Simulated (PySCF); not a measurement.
Oscillator strengths, rates and cross-sections

InMe2(mmp), C7H17InO2.
Geometry (PBE0-D3(BJ)/def2-SVP, Å), atoms numbered from 1 in this order:
```
atom  x, y, z in Å
In1    1.2935    0.3840    1.0278
C2     0.9227   -0.0084    3.1180
H3    -0.0890    0.3350    3.3763
H4     1.6484    0.5122    3.7593
H5     0.9979   -1.0868    3.3275
C6     3.0725    0.2498   -0.1884
H7     3.1338    1.1249   -0.8513
H8     3.0111   -0.6542   -0.8135
H9     3.9854    0.1958    0.4212
O10   -0.2594    1.4919    0.2309
C11   -0.9717    0.9067   -0.8055
C12   -0.1625    0.8996   -2.1095
C13   -2.2730    1.6817   -1.0001
C14   -1.3339   -0.5362   -0.4166
O15   -0.1471   -1.2104   -0.0193
C16   -0.3478   -2.5151    0.4574
H17    0.1602    1.9266   -2.3330
H18    0.7381    0.2745   -2.0101
H19   -0.7487    0.5208   -2.9618
H20   -2.0319    2.7150   -1.2886
H21   -2.8291    1.7189   -0.0518
H22   -2.9143    1.2405   -1.7801
H23   -1.7957   -1.0880   -1.2556
H24   -2.0406   -0.5206    0.4339
H25    0.6318   -2.9307    0.7298
H26   -0.7992   -3.1515   -0.3231
H27   -1.0039   -2.5216    1.3462
```

Computed with TDDFT PBE0/def2-SVPD, vertical, gas phase, core orbitals frozen in the response, def2 core potentials past Kr (PySCF). Spin–orbit coupling is left out.

Computed singlets with f of 0.002 or more:

```
state  λ (nm)       f
   S1   235.4   0.052
   S2   224.1   0.028
   S3   214.6   0.036
   S4   204.3  0.0029
   S5   201.2   0.056
   S8   190.7   0.056
   S9   184.1  0.0073
  S10   183.1  0.0048
```

**Question.** Turn these into Einstein A coefficients, radiative lifetimes, transition dipoles and integrated cross-sections.

**Answer.** A / s⁻¹ = 0.6670 f (ν̃ / cm⁻¹)² and τ = 1/A in vacuum; |μ| follows from f = (2/3) ΔE |μ|² (atomic units, 1 au = 2.5417 D); ∫σ dE = 109.76 f Mb·eV.

```csv
state,A (s⁻¹),τ,|μ| (D),∫σ dE (Mb·eV)
S1,6.3×10⁷,16 ns,1.62,5.7
S2,3.7×10⁷,27 ns,1.15,3
S3,5.3×10⁷,19 ns,1.29,4
S4,4.7×10⁶,210 ns,0.36,0.32
S5,9.2×10⁷,11 ns,1.54,6.1
S8,1.0×10⁸,9.7 ns,1.51,6.1
S9,1.4×10⁷,69 ns,0.54,0.81
S10,9.6×10⁶,100 ns,0.43,0.53
```

The rates are for emission to S0 at the absorption energy, with no other channel.

**Question.** By what factor does the largest A in the list exceed the smallest?

**Answer.** S8 has 22 times the rate of S4.

**Question.** What is the integrated cross-section of all computed states together?

**Answer.** Σf = 0.246 over S1 to S10, so 109.76 × Σf ≈ 27 Mb·eV.

**Question.** Which computed singlets stay under f = 0.002?

**Answer.** S6 (6.27 eV, f 0.0018) and S7 (6.37 eV, f 0.0012).

One conformer stands for the species.

Cost: the TDDFT PBE0/def2-SVPD run behind this (27 atoms in its input) took 1.9 min (wall time) on 2 threads of Intel Xeon Platinum 8488C, with a peak memory of 2.4 GiB. The host was shared with other jobs, which can slow a run.
